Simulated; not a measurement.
Consider the substitution at a C–N bond: `NCS` + `BN` → `BNCS` + NH₃.

Isolated molecules relaxed with PBE0-D4/def2-TZVP; ΔE leaves out vibrations. CBS: MP2 limit from def2 TZ/QZ plus the TZ coupled-cluster correction, frozen cores. This one scheme is used for every species. Functionals use def2-TZVPP. B3LYP here is the variant with VWN-RPA as its local correlation; programs differ in this. Each species was taken in one conformer, which may not be the lowest.

`NCS`:

Z-matrix (Å, degrees):
```
C
S 1 1.811
N 1 1.444 2 112.7
H 1 1.097 2 107.3 3 -128.3
H 1 1.092 2 104.7 3 117.9
H 2 1.342 1 96.7 3 83.9
H 3 1.012 1 111.0 2 -65.0
H 3 1.014 1 110.4 2 175.5
```

`BN`:

Z-matrix (Å, degrees):
```
B
N 1 1.385
H 1 1.197 2 119.0
H 1 1.197 2 119.0 3 -180.0
H 2 1.006 1 123.2 3 -0.0
H 2 1.006 1 123.2 3 180.0
```

`BNCS`:

Z-matrix (Å, degrees):
```
C
N 1 1.434
S 1 1.820 2 115.2
H 1 1.090 2 108.4 3 -117.6
H 1 1.091 2 111.6 3 123.5
B 2 1.387 1 126.2 3 112.2
H 2 1.009 1 114.0 3 -65.4
H 3 1.342 1 96.8 2 80.7
H 6 1.198 2 118.6 1 1.0
H 6 1.195 2 118.8 1 -179.5
```

NH₃:

```xyz
4

N    -0.183    0.121    0.176
H     0.771    0.393    0.380
H    -0.223   -0.889    0.231
H    -0.365    0.374   -0.787
```

```csv
level,ΔE (eV)
LDA (SPW92),-0.15
PBE-D4,-0.15
revPBE-D4,-0.16
B3LYP-D4,-0.14
ωB97X-V,-0.12
CCSD/def2-TZVPP,-0.14
HF/def2-QZVPP,-0.07
MP2/def2-QZVPP,-0.16
```

Question: What does CCSD(T)/CBS give? (An estimate is asked.)

Answer: the program gave: -0.15 eV. The listed levels differ from it by 0.00, 0.00, -0.01, 0.01, 0.03, 0.01, 0.08, -0.01 eV.

Question: What do rigid-rotor, harmonic-oscillator terms from PBE0-D4/def2-TZVP frequencies (298.15 K, 1 bar) make of the CCSD(T)/CBS value? (Estimate.)

Answer: the program gave: ΔZPE = -0.03 eV, ΔH = -0.16 eV, ΔS = -10 J/(mol·K), ΔG = -0.13 eV.

Largest T1 diagnostic among the species: 0.013.

Leaving LDA and LC-ωPBE aside and taking each functional with its dispersion term where it has one, the values, not all of them listed here, spread over 0.04 eV, from BLYP-D4 to ωB97X-V. The D4 term adds −0.04 eV with B3LYP and −0.02 eV with PBE0; it sums over pairs of atoms, weighted by their polarisabilities, and B3LYP, whose exchange is more repulsive, gets the larger term. In def2-TZVPP, CCSD(T) changes the Hartree–Fock value by −0.09 eV (the triples alone add −0.02 eV) and MP2 changes it by −0.10 eV.

CCSD(T)/CBS has its own doubt, a few kJ/mol and more with outer-core shells, so smaller differences from it don't rank the levels.

Wall times of runs on species here (4 to 10 atoms): revPBE-D4/def2-TZVPP single point (4 runs), 0.55 to 3 s each; PBE0-D4/def2-TZVPP single point (4 runs), 0.46 to 4.1 s each; B3LYP-D4/def2-TZVPP single point (4 runs), 0.8 to 6.5 s each; PBE0-D4/def2-TZVP relaxation (4 runs), 2.4 to 46 s each; CCSD(T)/def2-QZVPP single point (2 runs), 10 to 18 s each; PBE0-D4/def2-TZVP vibrational analysis (4 runs), 7.5 s to 2.9 min each. They ran on 2 threads of various AMD EPYC, Arm Neoverse and Intel Xeon processors (where recorded). Some hosts were shared, so the times are rough. The program was a development build.
